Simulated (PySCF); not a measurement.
PySCF calculation with shieldings: GIAO PBE0/pcSseg-1 and geometry: GFN2-xTB; one conformer, no solvent model, averaged over atoms made equivalent by symmetry, fast rotation or ring inversion, relativity neglected.

Referencing at the same level of theory: ¹H (σref 31.72) and ¹³C (σref 186.93) against TMS. Shifts are as computed. Against solution values, carbons near 30 ppm lie about +3 ppm off and those near 130 ppm about +5 ppm. Of 1211 compounds with measured shifts, 218 miss one by over three times the rms of a fit or turn the order of signals round; such compounds aren't used in these exercises.

Question: Order these molecules by the shift of their most deshielded carbon, lowest δ first.
A. [SiH3]Cc1cccc(O[SiH3])c1
B. C#C[SiH2][Si](F)([SiH3])[SiH3]
C. N#C/C(F)=C(\F)[SiH3]
D. c1ccc2pcccc2c1

Answer: B (108.1 ppm, terminal alkyne carbon), A (162.6 ppm, aromatic carbon bearing oxygen), D (170.0 ppm, aromatic CH), C (182.5 ppm, fully substituted alkene carbon).

Question: Order these molecules by the shift of their most shielded carbon, lowest δ first.
A. [SiH3]Cc1cccc(O[SiH3])c1
B. C#C[SiH2][Si](F)([SiH3])[SiH3]
C. N#C/C(F)=C(\F)[SiH3]
D. c1ccc2pcccc2c1

Answer: A (21.4 ppm, sp3 CH2 bonded to Si, on an aromatic ring), B (82.4 ppm, alkyne carbon), C (113.2 ppm, nitrile carbon), D (129.6 ppm, aromatic CH).

Question: How many ¹³C and ¹H signals does each give (equivalence by symmetry and fast rotation, but not about amide C–N or C=N bonds)? `C#C[SiH2][Si](F)([SiH3])[SiH3]`, `[SiH3]Cc1cccc(O[SiH3])c1`, `N#C/C(F)=C(\F)[SiH3]`, `c1ccc2pcccc2c1`

Answer: C#C[SiH2][Si](F)([SiH3])[SiH3]: 2 C, 3 H; [SiH3]Cc1cccc(O[SiH3])c1: 7 C, 7 H; N#C/C(F)=C(\F)[SiH3]: 3 C, 1 H; c1ccc2pcccc2c1: 9 C, 7 H.

Time and hardware: 4 timed runs behind this (PBE0/pcSseg-1 NMR shielding; inputs of 10 to 22 atoms) took 19 s to 1.7 min of wall time each, on one thread of various AMD EPYC, Arm Neoverse and Intel Xeon processors (where recorded). Some hosts were shared, so the times are rough.
